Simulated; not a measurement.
A set of 12 reactions (substitution), with CCSD(T)/CBS values in kJ/mol:

| reaction | ΔE |
| --- | --- |
| `CSC(C)N` + H–F → `CSC(C)F` + NH₃ | 14.8 |
| `BrCCBr` + HI → `BrCI` + `CBr` | 29.3 |
| `NC1=NC1F` + H₂Te → `FC1N=C1[TeH]` + NH₃ | 0.5 |
| `Cl[CH2][ZnH]` + H₂S → `S[CH2][ZnH]` + HCl | -13.8 |
| `C=C(C)C(C)=O` + HCl → `C=C(Cl)C(C)=O` + CH₄ | 31.6 |
| `COC(C)(O)F` + `C[N](C)[Cd][SH]` → `C[S][Cd][N](C)C` + `CC(O)(O)F` | -25.8 |
| `C=CCC#CC` + CH₃NH₂ → `CC#CNC` + `C=CC` | 28.4 |
| `CCOCC#N` + CH₃OH → `COC#N` + `CCOC` | 55.8 |
| `N=[C](Cl)[GeH3]` + CH₃OH → `COC(=N)Cl` + GeH₄ | 10.2 |
| `FC#CCCCl` + H–F → `FC#CF` + `CCCl` | 143.2 |
| `C=[C]([AlH2])S` + NH₃ → `C=[C](N)[AlH2]` + H₂S | 19.8 |
| `C[SiH]1CSS1` + `[O]=[Ta]([OH])([F])[F]` → `C[O][Ta](=[O])([F])[F]` + `C1[SiH2]SS1` | 97.2 |

Isolated molecules relaxed with PBE0-D4/def2-TZVP; ΔE leaves out vibrations. CCSD(T)/CBS adds triple-zeta CCSD(T) − MP2 to the extrapolated MP2 energy (def2 sets, frozen cores). This one scheme is used for every species. DFT in def2-TZVPP. B3LYP here is the variant with VWN-RPA as its local correlation; programs differ in this. Elements past krypton have def2 core potentials. For Br, Cd, Ge, I, Ta, Te outer-core shells are correlated without core-valence functions, which leaves a few kJ/mol of doubt a bond. Scalar relativity is left out up to krypton. One conformer a species, not always the lowest. Close contacts that the SMILES don't draw, and that count in the energies: S···Si 2.68 Å in `C[SiH]1CSS1`; S···Si 2.66 Å in `C1[SiH2]SS1`.

**Question.** Give the mean, mean absolute and largest difference (level minus CCSD(T)/CBS, kJ/mol) for: PBE-D4, r2SCAN-D4, PBE0-D4, B3LYP-D4, ωB97X-V, ωB97M-V, PBE, PBE0, MP2/def2-TZVPP, CCSD/def2-TZVPP, HF/def2-QZVPP, MP2/def2-QZVPP, HF/CBS(def2), MP2/CBS(def2). (Best estimate.)

**Answer.** Computed: 
```
          level  mean  mean absolute  largest
         PBE-D4  -6.9            9.3    -20.9
      r2SCAN-D4  -5.6            9.0    -17.2
        PBE0-D4  -3.9            7.8     20.0
       B3LYP-D4  -5.7            8.7    -18.9
        ωB97X-V  -4.1            9.4     20.1
        ωB97M-V  -2.8            7.3     16.9
            PBE  -8.2           11.2    -24.9
           PBE0  -5.0            9.2     22.5
 MP2/def2-TZVPP   0.5            2.8      8.4
CCSD/def2-TZVPP  -0.3            4.6      9.1
  HF/def2-QZVPP  -3.6           13.7     28.8
 MP2/def2-QZVPP   0.9            3.7     10.6
   HF/CBS(def2)  -3.6           13.6     28.6
  MP2/CBS(def2)   1.3            4.8     12.5
```

The largest T1 diagnostic in the set is 0.020, for `[O]=[Ta]([OH])([F])[F]` (customary mark 0.02).

CCSD(T)/CBS is a level of theory with its own doubt, and the functionals carry their triple-zeta basis error, so these figures describe this set and don't rank the functionals.

Wall-clock times of runs on species here (2 to 15 atoms): PBE-D4/def2-TZVPP single point (42 runs), 0.2 to 8 s each on 2 to 4 threads, plus one NVIDIA H100 GPU for 4 of the runs; B97M-V/def2-TZVPP single point (29 runs), 0.45 to 16 s each on 2 to 4 threads, plus one NVIDIA H100 GPU for one of the runs; wB97M-V/def2-TZVPP single point (42 runs), 0.55 to 21 s each on 2 to 4 threads, plus one NVIDIA H100 GPU for 4 of the runs; PBE0-D4/def2-TZVP vibrational analysis (29 runs), 1.2 s to 5.2 min each on 2 to 4 threads, plus one NVIDIA H100 GPU for one of the runs. They ran on various AMD EPYC, Arm Neoverse and Intel Xeon processors (where recorded). Some hosts and some GPUs were shared, and the program was a development build.
